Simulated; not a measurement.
Md5+, 96 electrons, occupied as [Rn] 5f10.

All-electron calculation, non-relativistic Kohn-Sham, PBE, spin-polarised, spherical densities, point nucleus; open shells are filled with parallel spins first (spin-orbit coupling, left out, can overturn this in heavy ions); relativity is left out, which matters for an element this heavy. Program: a radial shooting solver on a logarithmic mesh with Libxc functionals.

Energy parts (Ry):
part                        energy
total                  -64059.0315
kinetic                 64047.5653
electron-nucleus      -151556.2428
Hartree                 24460.7572
exchange-correlation    -1011.1112

Orbitals (lengths in bohr, moments of r in powers of bohr; r(max) is where P^2 peaks; r(90%) holds 90 % of the orbital's charge):
orbital,occ.,eigenvalue (Ry),r(90%),<r>,r(max)
1s up,1,-8967.791,0.0266,0.01496,0.009938
1s down,1,-8967.791,0.0266,0.01496,0.009938
2s up,1,-1588.964,0.0955,0.06240,0.05363
2s down,1,-1588.958,0.0955,0.06240,0.05363
2p up,3,-1542.386,0.0847,0.05256,0.04146
2p down,3,-1542.382,0.0847,0.05256,0.04146
3s up,1,-416.2554,0.224,0.1542,0.1441
3s down,1,-416.1853,0.224,0.1542,0.1441
3p up,3,-392.9899,0.217,0.1459,0.1347
3p down,3,-392.9253,0.217,0.1459,0.1347
3d up,5,-349.5107,0.193,0.1259,0.1046
3d down,5,-349.4628,0.193,0.1259,0.1046
4s up,1,-113.5113,0.459,0.3236,0.3104
4s down,1,-113.4851,0.459,0.3236,0.3104
4p up,3,-102.4081,0.461,0.3215,0.3063
4p down,3,-102.3801,0.461,0.3215,0.3063
4d up,5,-81.60924,0.462,0.3145,0.2925
4d down,5,-81.57580,0.462,0.3144,0.2926
4f up,7,-52.51132,0.451,0.2953,0.2436
4f down,7,-52.45824,0.450,0.2952,0.2436
5s up,1,-28.70070,0.913,0.6500,0.6222
5s down,1,-28.49331,0.912,0.6493,0.6216
5p up,3,-24.12653,0.950,0.6713,0.6362
5p down,3,-23.91447,0.950,0.6706,0.6356
5d up,5,-15.96436,1.05,0.7263,0.6690
5d down,5,-15.74548,1.05,0.7260,0.6681
5f up,7,-6.11040,1.39,0.9116,0.7584
5f down,3,-5.90241,1.41,0.9179,0.7579
6s up,1,-7.28994,1.96,1.395,1.296
6s down,1,-7.18040,1.98,1.406,1.303
6p up,3,-5.88452,2.15,1.520,1.393
6p down,3,-5.79667,2.17,1.534,1.403

The highest occupied level is 6p down at -78.868 eV. The electron density at the nucleus is 7.46e+05 e/bohr^3. Summed over all electrons, <r^2> = 43.54 bohr^2, which gives a Langevin (diamagnetic) susceptibility term of -34.5 x 10^-6 cm^3/mol. Virial ratio -V/T = 2.00018. For comparison, the ionisation energy in NIST's Atomic Spectra Database is 76 eV (theoretical). In exact Kohn-Sham theory the highest level is minus the ionisation energy, but local and semilocal functionals leave it too shallow, through self-interaction and a potential that decays too fast; potentials with the right tail come closer. The spin density at the nucleus is -0.109 e/bohr^3 (1s 0.003, 2s -0.425, 3s -0.832, 4s -0.179, 5s -2.298, 6s 3.623). Spin moment in Bohr magnetons: 4. The density falls to 0.001 e/bohr^3 at r = 3.10 bohr.

Timing: the calculation behind this took 0.28 s of wall time on one thread (processor not recorded).
